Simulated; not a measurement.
The numbers below are computed, except where a source is named.
Es LV, 45 electrons, occupied as [Kr] 4d9. Code: a radial shooting solver on a logarithmic mesh with Libxc functionals. Model: Dirac Kohn-Sham, PBE, spin-unpolarised, spherical densities, point nucleus; open shells are shared between the two j in proportion to 2j + 1.

Spin-orbit splittings of the eigenvalues, e(l+1/2) - e(l-1/2), with zeta = 2 splitting/(2l+1) and mean radii in bohr:

\begin{tabular}{lrrrrr}
shell & occ. & splitting (eV) & zeta (eV) & <r> j=l-1/2 & <r> j=l+1/2 \\ \hline
2p & 6 & 5559 & 3706 & 0.04023 & 0.05147 \\
3p & 6 & 1330 & 886.8 & 0.1219 & 0.1413 \\
3d & 10 & 258.1 & 103.2 & 0.1213 & 0.1268 \\
4p & 6 & 426.4 & 284.3 & 0.2621 & 0.2920 \\
4d & 9 & 82.58 & 33.03 & 0.2796 & 0.2875 \\
\end{tabular}

Time and hardware: the calculation behind this took 0.12 s of wall time on one thread (processor not recorded).
